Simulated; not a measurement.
Basis-set extrapolation for CH3Cl2FOSi (`CO[Si](F)(Cl)Cl`) (PBE0-D4/def2-TZVP geometry, frozen core, the Gaussian-basis code of the program). Multiplicity 1, RHF reference.

```
                       def2-TZVPP    def2-QZVPP
                 HF  -1422.210883  -1422.256399
    MP2 correlation     -1.142661     -1.247030
CCSD(T) correlation     -1.232943       not run
```

Energies in hartree. Use E(X) = E(∞) + A·exp(−7.88·√X) for Hartree–Fock and E(X) = E(∞) + B·X^(−2.97) for correlation, with X = 3 and 4, and add CCSD(T) minus MP2 of the smaller set to the MP2 limit.

What is the CCSD(T) energy at the basis-set limit?

HF limit: -1422.256399 + (-0.045516) × 0.13774 = -1422.26267. MP2 limit: -1.247030 + (-0.104369) × 0.74074 = -1.32434. Higher-order term: -1.232943 − (-1.142661) = -0.09028. Total: -1423.67729 hartree, 613.0 kJ/mol below CCSD(T)/def2-TZVPP.

Wall times of runs on this molecule (9 atoms): PBE0-D4/def2-TZVPP single point, 2.4 s; MP2/def2-QZVPP single point, 14 s; PBE0-D4/def2-TZVP relaxation, 23 s; PBE0-D4/def2-TZVP vibrational analysis, 1.7 min. They ran on 4 threads (processor not recorded). The program was a development build.
